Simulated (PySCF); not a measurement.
Simulated absorption spectrum

Compound: C8H6N2.
SMILES: `N#C[C@@]12CC=C[C@]1(C#N)C2`

Computed with TDDFT CAM-B3LYP/def2-SVPD, vertical, gas phase, core orbitals frozen in the response (PySCF 2.14.0, density-fitted response routines). Isolated species at its GFN2-xTB geometry, gas phase.

Computed states:

| state | E (eV) | f |
| --- | --- | --- |
| S1 | 6.40 | 0.082 |
| S2 | 6.89 | 0.0097 |
| S3 | 7.15 | 0.069 |
| S4 | 7.32 | 0.029 |
| S5 | 7.46 | 0.076 |
| S6 | 7.49 | 0.0071 |
| S7 | 7.55 | 0.0034 |
| S8 | 7.77 | 0.010 |

Each state is given a Gaussian of 0.25 eV full width at half maximum, with ε(max) = 2.175×10⁸ f / Δν̃ (Δν̃ the width in cm⁻¹). The width is an assumption, not a result. The curve ends short of the highest state used, and states not computed would add to its high-energy end.

(1) What does the envelope look like, and where are its maxima?

(2) Coming from long wavelengths, where does ε first pass 100 L mol⁻¹ cm⁻¹?

(3) On this curve, what absorbance would a 10⁻⁴ mol/L sample give at 193 nm over a 1 cm path?

## Answers

(1) 
λ (nm), ε (L mol⁻¹ cm⁻¹) and a bar:
```
    173.0       8676 #############################
    173.6       8363 ############################
    174.2       7784 ##########################
    174.8       6979 ########################
    175.4       6030 ####################
    176.0       5040 #################
    176.6       4105 ##############
    177.2       3294 ###########
    177.8       2642 #########
    178.4       2151 #######
    179.0       1795 ######
    179.6       1538 #####
    180.2       1343 #####
    180.8       1178 ####
    181.4       1025 ###
    182.0        874 ###
    182.6        729 ##
    183.2        596 ##
    183.8        485 ##
    184.3        419 #
    184.9        384 #
    185.5        412 #
    186.1        520 ##
    186.7        729 ##
    187.3       1060 ####
    187.9       1533 #####
    188.5       2158 #######
    189.1       2936 ##########
    189.7       3845 #############
    190.3       4845 ################
    190.9       5876 ####################
    191.5       6862 #######################
    192.1       7719 ##########################
    192.7       8372 ############################
    193.3       8758 ##############################
    193.9       8844 ##############################
    194.5       8627 #############################
    195.1       8133 ############################
    195.7       7415 #########################
    196.3       6543 ######################
    196.9       5590 ###################
    197.5       4627 ################
    198.1       3713 #############
    198.7       2891 ##########
    199.3       2184 #######
    199.9       1602 #####
    200.5       1142 ####
    201.1        791 ###
    201.7        533 ##
    202.3        350 #
    202.8        241 #
    203.4        151 
    204.0         92 
    204.6         54 
    205.2         32 
    205.8         18
```

Maxima: 194 nm (6.40 eV), ε about 8900, made up of S1 (100%) (ε in L mol⁻¹ cm⁻¹; maxima over ε = 5, shares over 10%). At its high-energy end, 7.17 eV, the curve is still rising (ε about 8700, from S3 and S4).

(2) At about 204 nm (6.08 eV), 0.32 eV below S1.

(3) 193 nm is 6.424 eV, where ε is about 8600 L mol⁻¹ cm⁻¹, so A = ε c l ≈ 0.86 (Beer–Lambert, with the gas-phase spectrum and the assumed width).

Cost: the TDDFT CAM-B3LYP/def2-SVPD run behind this (16 atoms in its input) took 70 s on one thread (processor not recorded).
